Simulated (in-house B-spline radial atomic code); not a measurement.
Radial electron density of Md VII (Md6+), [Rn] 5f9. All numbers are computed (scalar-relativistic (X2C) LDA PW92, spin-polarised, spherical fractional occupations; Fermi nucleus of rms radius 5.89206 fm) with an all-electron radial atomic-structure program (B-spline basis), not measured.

One-electron X2C: radii and densities carry no picture-change correction, so inner-shell <1/r> comes out high (for 1s by about 2 % at Z = 33, 5 % at 54, 10 % at 75, 30 % at 118) and <r> low.

Columns: r (bohr), 4πr²n(r) (electrons per bohr), bar.

```
0.000198    11.62 ##
0.000246    14.99 ###
0.000305    19.08 ####
0.000378    24.08 #####
0.000469    30.19 ######
0.000581    37.54 ########
0.000721    46.42 ##########
0.000894    56.88 ############
 0.00111    69.14 ###############
 0.00138    83.19 ##################
 0.00171    98.49 #####################
 0.00212    114.8 #########################
 0.00262    130.9 ############################
 0.00326    146.1 ###############################
 0.00404    158.1 ##################################
 0.00501    165.2 ####################################
 0.00621    165.7 ####################################
  0.0077    159.2 ##################################
 0.00956    147.5 ################################
  0.0119    135.3 #############################
  0.0147    130.1 ############################
  0.0182    138.1 ##############################
  0.0226    160.8 ###################################
   0.028    188.6 #########################################
  0.0348    204.6 ############################################
  0.0432    195.7 ##########################################
  0.0535    171.2 #####################################
  0.0664    160.2 ##################################
  0.0823    179.2 #######################################
   0.102    199.7 ###########################################
   0.127    180.2 #######################################
   0.157    139.1 ##############################
   0.195      131 ############################
   0.242    149.2 ################################
     0.3    132.1 ############################
   0.372    83.25 ##################
   0.461    56.21 ############
   0.572    53.36 ###########
   0.709    45.46 ##########
    0.88    31.29 #######
    1.09    20.83 ####
    1.35     13.1 ###
    1.68    6.221 #
    2.08     1.96 
    2.58   0.3531 
     3.2  0.03238 
    3.97 0.001299 
    4.93 1.861e-05
```

On this grid the curve has 4 maxima, near 0.00621, 0.0348, 0.102, 0.242 bohr.

The 6p down radial function P(r) = rR(r), positive near the nucleus:

```json
{"r (bohr)": "0.000305", "P": "0.001282"}
{"r (bohr)": "0.000469", "P": "0.002214"}
{"r (bohr)": "0.000721", "P": "0.003841"}
{"r (bohr)": "0.00111", "P": "0.006759"}
{"r (bohr)": "0.00171", "P": "0.01204"}
{"r (bohr)": "0.00262", "P": "0.02144"}
{"r (bohr)": "0.00404", "P": "0.03835"}
{"r (bohr)": "0.00621", "P": "0.06686"}
{"r (bohr)": "0.00956", "P": "0.1113"}
{"r (bohr)": "0.0147", "P": "0.1679"}
{"r (bohr)": "0.0226", "P": "0.2105"}
{"r (bohr)": "0.0348", "P": "0.1722"}
{"r (bohr)": "0.0535", "P": "-0.01622"}
{"r (bohr)": "0.0823", "P": "-0.2541"}
{"r (bohr)": "0.127", "P": "-0.1555"}
{"r (bohr)": "0.195", "P": "0.3067"}
{"r (bohr)": "0.3", "P": "0.187"}
{"r (bohr)": "0.461", "P": "-0.512"}
{"r (bohr)": "0.709", "P": "-0.09676"}
{"r (bohr)": "1.09", "P": "0.9082"}
{"r (bohr)": "1.68", "P": "0.8176"}
{"r (bohr)": "2.58", "P": "0.2214"}
{"r (bohr)": "3.97", "P": "0.01405"}
```

The run behind this took 0.86 s (wall time) on one thread (processor not recorded).
